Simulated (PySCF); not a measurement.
Sn(H)2(Et)(NMe2), SMILES C[CH2][SnH2][N](C)C (C4H13NSn), singlet, GFN2-xTB optimised geometry. Atoms within 1.6 Å of the plane z = 0.0 Å (x, y, z in Å): Sn1 (0.05, -0.19, 0.00), C3 (-0.47, -2.86, 1.49), N4 (-0.88, 1.65, 0.00), C5 (-0.96, 2.39, 1.24), C6 (-0.60, 2.54, -1.10), H7 (-0.36, -0.76, -1.53), H8 (1.77, -0.19, 0.00), H9 (-1.88, -1.24, 1.59), H12 (0.60, -3.03, 1.52), H13 (-0.85, -3.27, 0.55), H14 (-0.03, 2.94, 1.47), H15 (-1.77, 3.11, 1.17), H17 (0.35, 3.08, -0.97), H18 (-1.40, 3.27, -1.18).

Calculation: PBE0/def2-SVP, def2 effective core potentials past Kr (PySCF 2.14.0). The core electrons that the potentials of Sn replace are not part of the density. Cells within 0.4 Å of a nucleus heavier than hydrogen are left out (blank, or x).

Map of the electrostatic potential (hartree/e), clipped to [-0.08, 0.12] on the plane z = 0.0 Å:

```
|3333333344333333333333333333333|
|3333333444433333333333333333333|
|3333333444443333333333333333333|
|3333333444444333334444333333333|
|3333333444444444444444333333333|
|3333333344444444444444333333333|
|3333333344456665544444333333333|
|3333333334468986544443333333333|
|3333333333489997544443333333333|
|3333333222499997444443333333333|
|333333221039xx99444443333333333|
|333333220019xx99655443333333333|
|3333332210089999997543333333333|
|3333332210039999999654333333333|
|3333333222369999999998433333333|
|333333333349999xx99999633333333|
|333333333459999xx99999633333333|
|3333333344589999999998433333333|
|3333333444569999999754333333333|
|3333344444457999998543333333333|
|3333444444445689876544333333333|
|3334444444445566655444433333333|
|3444444444456655554444443333333|
|4444444444469975444444444433333|
|4444444444579985444444444444333|
|4444444444469964444444444444443|
|4444444444455554444444444444444|
|4444444444444444444444444444444|
|4444444444444444444444444444444|
|4444444444444444444444444444444|
|4444444444444444444444444444444|
```
Scale: ten equal steps from -0.080 (start of '0') to 0.120 (end of '9'), in the order '0123456789'; x runs from -5.50 to 5.50, y from -5.50 (bottom) to 5.50 (top).
